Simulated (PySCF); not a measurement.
Compound: C5H9BCl2S.
SMILES with atom numbers: `[Cl:1][B:2]([Cl:3])[C@@H:4]1[CH2:5][CH2:6][CH2:7][CH2:8][S:9]1` (hydrogens: H10 on C4; H11, H12 on C5; H13, H14 on C6; H15, H16 on C7; H17, H18 on C8)

Structure used (PBE0-D3(BJ)/def2-SVP), in Å, numbered top down from 1:
```xyz
18
C5H9BCl2S angstrom
Cl     5.499    1.366    0.904
B      4.901    0.217   -0.270
Cl     6.062   -0.748   -1.153
C      3.360    0.036   -0.524
C      2.478    1.233   -0.181
C      0.999    0.983   -0.456
C      0.426   -0.191    0.330
C      1.148   -1.498    0.045
S      2.910   -1.439    0.476
H      3.224   -0.252   -1.583
H      2.819    2.107   -0.764
H      2.626    1.489    0.881
H      0.427    1.895   -0.222
H      0.856    0.801   -1.537
H      0.485    0.020    1.411
H     -0.643   -0.315    0.085
H      1.051   -1.781   -1.017
H      0.737   -2.325    0.645
```

Computed with PySCF at PBE0/pcSseg-1, non-relativistic, on one gas-phase PBE0-D3(BJ)/def2-SVP geometry that isn't relaxed in the solvent. The solvent is an IEF-PCM continuum (van der Waals radii × 1.2). Only the electrostatic response of the medium enters.

Gas phase at PBE0/pcSseg-1: HOMO -6.60 eV, LUMO -1.59 eV, dipole 3.06 D.

Problem. What does the continuum do to the energy, the frontier levels and the dipole at PBE0/pcSseg-1 in chloroform and acetonitrile?

Solution. 
```csv
solvent,ε,E(solvent) − E(gas) (kcal/mol),polarisation term (kcal/mol),distortion of the solute (kcal/mol),HOMO (eV),LUMO (eV),dipole (D)
chloroform,4.711,-2.64,-2.99,0.35,-6.61,-1.57,3.78
acetonitrile,35.69,-3.74,-4.49,0.75,-6.64,-1.57,4.09
```

The polarisation term is half the interaction of the solute with the surface charges that it induces; the rest is the cost of distorting the solute's density. The sum is the electrostatic part of solvation alone. From chloroform to acetonitrile the lowering changes by a factor 1.42, Onsager's factor (ε − 1)/(2ε + 1) by 1.35 and ε itself by 7.6.

Problem. Which radius a makes the point-dipole formula ΔE = −[(ε − 1)/(2ε + 1)]·μ²/a³ give the value in acetonitrile, with the gas-phase dipole?

Solution. μ = 1.204 au and |ΔE| = 0.00597 Eh give a = 2.58 Å; the farthest nucleus lies 4.09 Å from the centroid of the nuclei, so such a sphere wouldn't even hold the nuclei. The formula assumes a rigid point dipole at the centre of a sphere.

Problem. Give the dipole vector in the frame of the coordinates (D, pointing from negative to positive charge), gas and acetonitrile.

Solution. Gas (-2.77, 0.83, -1.00), solvent (-3.60, 1.19, -1.55). Its length changes by +34 % and its direction by 3°.

Problem. Which Mulliken charges (PBE0/pcSseg-1) respond most in acetonitrile (means over atoms taken as equivalent)?

Solution. 
| atoms | environment | gas (e) | solvent (e) | change |
| --- | --- | --- | --- | --- |
| S9 | sulfide sulfur | +0.018 | -0.055 | -0.073 |
| H10 | methine hydrogen | +0.173 | +0.193 | +0.020 |
| Cl1/Cl3 | chlorine bonded to B | -0.170 | -0.185 | -0.015 |
| H17 | methylene hydrogen | +0.150 | +0.165 | +0.015 |
| H11 | methylene hydrogen | +0.130 | +0.142 | +0.012 |
| C4 | sp3 carbon bound to sulfur | -0.555 | -0.542 | +0.013 |
| B2 | three-coordinate boron | +0.538 | +0.551 | +0.013 |
| H18 | methylene hydrogen | +0.164 | +0.176 | +0.012 |
| H16 | methylene hydrogen | +0.130 | +0.141 | +0.011 |
| C8 | sp3 carbon bound to sulfur | -0.321 | -0.311 | +0.010 |
| H14 | methylene hydrogen | +0.114 | +0.123 | +0.009 |
| H12 | methylene hydrogen | +0.137 | +0.132 | -0.005 |

Timing: 3 timed runs behind this (PBE0/pcSseg-1 NMR shielding; inputs of 18 atoms) took 41 to 54 s of wall time each, on one thread of Arm Neoverse V1. The hosts were shared, so the times are rough.
